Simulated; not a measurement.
Computed with an electronic-structure code on PBE0-D4/def2-TZVP structures; ΔE is electronic, products minus reactants. CBS: MP2 limit from def2 TZ/QZ plus the TZ coupled-cluster correction, frozen cores. This one scheme is used for every species. Functionals use def2-TZVPP. For Ge outer-core shells are correlated without core-valence functions, which leaves a few kJ/mol of doubt a bond. Scalar relativity is left out up to krypton. Each species was taken in one conformer, which may not be the lowest.

`N[Si]1(F)[CH2][GeH2]1` + H₂ → `F[SiH]1[CH2][GeH2]1` + NH₃  (hydrogenolysis of the Si–N bond)

```csv
level,ΔE (kJ/mol)
PBE-D4,44.8
B2PLYP,43.3
```

Question: What does CCSD(T)/CBS give? (An estimate is asked.)

Answer: the program gave: +45.6 kJ/mol. The listed levels differ from it by -0.8, -2.3 kJ/mol.

Largest T1 diagnostic among the species: 0.012.

In def2-TZVPP, CCSD(T) changes the Hartree–Fock value by +13.2 kJ/mol (the triples alone add +3.4 kJ/mol) and MP2 changes it by +20.5 kJ/mol. The D4 term adds +9.3 kJ/mol with B3LYP and +5.1 kJ/mol with PBE0; it sums over pairs of atoms, weighted by their polarisabilities, and B3LYP, whose exchange is more repulsive, gets the larger term.

CCSD(T)/CBS has its own doubt, a few kJ/mol and more with outer-core shells, so smaller differences from it don't rank the levels.

B3LYP here is the variant with VWN-RPA as its local correlation; programs differ in this.

Wall-clock times of runs on species here (2 to 11 atoms): PBE0-D4/def2-TZVPP single point (4 runs), 0.05 to 4.6 s each; CCSD(T)/def2-TZVPP single point (4 runs), 0.1 s to 6 min each. They ran on 2 to 4 threads of various AMD EPYC and Arm Neoverse processors (where recorded). Some hosts were shared, so the times are rough. The program was a development build.
